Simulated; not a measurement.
System: C2H6, charge 1, multiplicity 2. SMILES: [CH3+].[CH3]

Atoms: C1, C2, H3, H4, H5, H6, H7, H8. Bonds: C1-H3, C1-H4, C1-H5, C2-H6, C2-H7, C2-H8.

Bond lengths (Å) and angles (degrees) optimised at HF/3-21G with the program; HF/6-31G* with the program; B3LYP/LANL2DZ with the program; B3LYP/6-31G* with the program; MP2/6-31G* with the program, each started from the B3LYP-D3(BJ)/def2-TZVP structure of the last column. A row stands for all coordinates that are equal there. 6-31G* holds six Cartesian d functions. No wavenumbers were computed at B3LYP/LANL2DZ, MP2/6-31G*, so these may be saddle points.

```json
[
 {"coordinate": "C1-H3", "HF/3-21G": "1.075", "HF/6-31G*": "1.076", "B3LYP/LANL2DZ": "1.092", "B3LYP/6-31G*": "1.089", "MP2/6-31G*": "1.087", "B3LYP-D3(BJ)/def2-TZVP": "1.085"},
 {"coordinate": "H3-C1-H4", "HF/3-21G": "118.2", "HF/6-31G*": "117.9", "B3LYP/LANL2DZ": "118.1", "B3LYP/6-31G*": "118.1", "MP2/6-31G*": "117.8", "B3LYP-D3(BJ)/def2-TZVP": "118.3"}
]
```

Mean signed difference of all 6 bond lengths from B3LYP-D3(BJ)/def2-TZVP: HF/3-21G -0.010 Å, HF/6-31G* -0.010 Å, B3LYP/LANL2DZ 0.007 Å, B3LYP/6-31G* 0.004 Å, MP2/6-31G* 0.002 Å.
